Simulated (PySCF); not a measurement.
Work out the structure from these simulated measurements.

Formula: C2H10N2OSi2.

* NMR, other nuclei: isotropic shieldings of nuclei other than C and H, by class: 149 (1 N), 271 (1 N), -92 (1 O), 406 (1 Si), 416 (1 Si) ppm [GIAO PBE0/pcSseg-1]
* Rotational structure: rotational constants A, B, C: 2.773, 1.181, 0.930 GHz [GFN2-xTB]
* 1H NMR: chemical shifts (computed TMS as zero) by class: 5.00 (2 H), 4.64 (2 H), 4.54 (1 H), 2.09 (3 H), 0.30 (2 H) ppm [GIAO PBE0/pcSseg-1]
* UV, first state: lowest singlet excitation: 5.33 eV (233 nm, f = 0.002) [TDDFT B3LYP/def2-SVPD]
* Polarisability: 98.6 au [B3LYP/def2-SVPD]
* Triplet: lowest triplet excitation (Tamm–Dancoff): 5.10 eV [TDA B3LYP/def2-SVPD]
* Dipole: 2.68 D [B3LYP/def2-SVPD]
* UV, strongest line: among the 8 lowest singlet transitions: S7 at 6.64 eV (187 nm, f = 0.087) [TDDFT B3LYP/def2-SVPD]
* 13C NMR: chemical shifts (computed TMS as zero) by class: 180.8 (1 C), 24.2 (1 C) ppm [GIAO PBE0/pcSseg-1]

Gas-phase values; electronic properties from PySCF, density fitting. Levels stand in brackets. One conformer (not necessarily the lowest) at the GFN2-xTB geometry, without solvent, vibrations or thermal averaging. NMR classes are plain means over equivalent atoms (diastereotopic ones count apart unless rotation or inversion swaps them), as if these changed places fast.

Question: What is the compound? Reason from the data.

Answer: Numbering: `[CH3:1][C:2](=[O:3])[NH:4][SiH2:5][SiH2:6][NH2:7]`. Its formula, C2H10N2OSi2, gives 1 degree of unsaturation: 0 rings and 1 π bond in the structure found. 2 carbons fall into 2 classes; from least to most shielded: amide carbonyl carbon [C2] (180.8 ppm), methyl carbon next to a carbonyl [C1] (24.2 ppm). Hydrogen classes from least to most shielded: 2 H on an SiH2 silicon, Si6 (5.00 ppm), 2 H on an SiH2 silicon, Si5 (4.64 ppm, a mean of values up to 0.5 ppm apart in this geometry), 1 H on an amide nitrogen, N4 (4.54 ppm), 3 H on a methyl carbon next to a carbonyl, C1 (2.09 ppm), 2 H on a silicon-bound nitrogen, N7 (0.30 ppm, a mean of values up to 1.4 ppm apart in this geometry). The other shieldings belong to: 149 ppm, amide nitrogen [N4]; 271 ppm, silicon-bound nitrogen [N7]; -92 ppm, amide oxygen [O3]; 406 ppm, SiH2 silicon [Si6]; 416 ppm, SiH2 silicon [Si5]. S1 is mainly HOMO→LUMO (weight 0.97); the largest Löwdin shares of the orbital it empties are 0.59 on the silicon-bound nitrogen, 0.14 on an SiH2 silicon, 0.09 on an Si–H hydrogen and 0.06 on an N–H hydrogen, of the orbital it fills 0.24 on an SiH2 silicon, 0.21 on an SiH2 silicon, 0.07 on the amide nitrogen and 0.06 on the amide carbonyl carbon. The optimised geometry has point group C1 and is an asymmetric top. Structure: `CC(=O)N[SiH2][SiH2]N`. Computed isomers that give other values at the same levels: `C[SiH2]NC(=O)[SiH2]N` (13C chemical shifts (computed TMS as zero) by class: 192.6 (1 C), -3.5 (1 C) ppm); `[SiH3]O[SiH]1NCCN1` (13C chemical shifts (computed TMS as zero) by class: 45.9 (2 C) ppm); `N[Si@@H]1COC[SiH2]N1` (13C chemical shifts (computed TMS as zero) by class: 66.4 (1 C), 63.3 (1 C) ppm). The assignments are read from this structure; whether some other isomer fits the data as well wasn't checked.

The values belong to the conformer `[CH3:1][C:2](=[O:3])[NH:4][SiH2:5][SiH2:6][NH2:7]`: C1–C2–N4–Si5 180°, C2–N4–Si5–Si6 63°, N4–Si5–Si6–N7 -24°, H–N7–Si6–Si5 -38°, H–N7–Si6–Si5 -176°.

Wall times with 17 atoms in the input: PBE0/pcSseg-1 NMR shielding (4 runs), 25 to 66 s each; TDDFT B3LYP/def2-SVPD, 92 s. They ran on one thread of various Arm Neoverse and Intel Xeon processors. This isn't a like-for-like benchmark. The hosts were shared, so the times are rough.
